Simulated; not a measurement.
## Reading a saddle point

A first-order saddle point of CH7GeN, singlet, PBE0-D4/def2-TZVP, with one imaginary mode of 1431i cm⁻¹:

```xyz
10
angstrom
Ge 0.1672 1.3495 0.1184
H 1.8434 0.9837 -0.9445
N 0.3477 -0.3880 -0.1259
C -0.6239 -1.3875 0.2397
H 1.3947 0.1455 -0.9178
H -0.5148 1.7671 1.4555
H 0.0605 2.5356 -0.8577
H -1.2971 -1.6408 -0.5885
H -1.2612 -1.0577 1.0742
H -0.1162 -2.3075 0.5466
```

Program: an electronic-structure code. Basis: def2-TZVPP and def2-QZVPP. Cores are frozen in the correlated methods. Filled d shells of the heavier atoms are correlated. The def2 sets are not built for correlating such inner shells, so the correlated values are less sure here. Extrapolation: Hartree–Fock as exp(−7.88 √X), correlation as X^−2.97.

Question: Which contacts change along the imaginary mode, and what lies on either side? (Judge from chemistry; the calculation decides.)

Answer: By the calculation: The step is CH₇GeN ([CH3][NH][GeH3]) → CH₅GeN ([CH3][N][GeH2]) + H₂, with the molecules in contact on both sides. Shortening one way: H2–H5; lengthening the same way: Ge1–H2, N3–H5.
```csv
pair,one side (Å),saddle (Å),other side (Å)
H2–H5,2.88,0.95,0.75
Ge1–H2,1.54,2.02,4.25
N3–H5,1.01,1.42,2.57
```

Question: Which side is lower, and how far does the saddle lie above each? (Judge from chemistry; the value comes from the calculation.)

Answer: By the calculation: The side with Ge1–H2, N3–H5 short is lower by 53.34 kcal/mol; the saddle lies 90.55 kcal/mol above it and 37.21 kcal/mol above the other (CCSD(T) at an estimated basis limit (MP2 extrapolated from triple and quadruple zeta, plus CCSD(T) − MP2 in triple zeta); electronic energies).

T1 diagnostic: at most 0.023. The restricted Hartree–Fock reference is unstable towards an unrestricted one at one or more of these structures.

Labels in which every atom is bracketed show which atoms are joined, not bond orders.

For scale, one of the runs: CCSD(T)/def2-TZVPP, 208 basis functions (an equivalent command: `dft run in.yaml --threads 4`). Time: 75 s of wall clock on 4 CPU threads; the host was shared. Peak host memory: 2.9 GiB.
